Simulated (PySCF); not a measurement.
NICS in one family of compounds.

Definitions: NICS(0) = −σiso at the ring centroid; NICS(1) = −σiso and NICS(1)zz = −σzz at ±1 Å along the ring normal z. Level: GIAO PBE0/pcSseg-1 (PySCF, non-relativistic, gas phase) on the GFN2-xTB geometries, one conformer each. Atom numbers follow the mapped SMILES.

**Question.** Order these rings by mean NICS(1)zz, lowest (most negative) first (ppm).
A. ring C5–P6–C7–P8–C9–P11 in `[CH3:1][O:2][C:3](=[O:4])[c:5]1[p:6][cH:7][p:8][c:9]([CH3:10])[p:11]1`
B. ring C2–P3–C4–P5–C6–P7 in `[CH3:1][c:2]1[p:3][cH:4][p:5][cH:6][p:7]1`
C. ring C3–P4–C5–P6–C7–P9 in `[CH3:1][S:2][c:3]1[p:4][cH:5][p:6][c:7]([CH3:8])[p:9]1`

**Answer.** B (-23.5), A (-22.4), C (-19.8).

```tsv
SMILES	ring	NICS(0)	NICS(1)	NICS(1)zz	HOMA	rms pucker (Å)	ring atoms with four or more neighbours
Cc1pcpcp1	6-membered ring with 3 P; formal bonds all aromatic	-6.0	-9.6	-23.5	0.84	0.01	0
COC(=O)c1pcpc(C)p1	6-membered ring with 3 P; formal bonds all aromatic	-6.1	-9.6	-22.4	0.79	0.01	0
CSc1pcpc(C)p1	6-membered ring with 3 P; formal bonds all aromatic	-5.5	-8.6	-19.8	0.78	0.00	0
```

NICS(0) gives another order. The isotropic NICS(1) ties some rings at the printed digit and otherwise keeps the order. HOMA uses Krygowski's 1993 parameters. NICS(1) and NICS(1)zz are means over the two faces.

Timing: 3 timed runs behind this (PBE0/pcSseg-1 NMR shielding; inputs of 12 to 18 atoms) needed 19 to 55 s of wall time each, on one thread of Arm Neoverse V1 or Arm Neoverse V2 (where recorded). Some hosts were shared, so the times are rough.
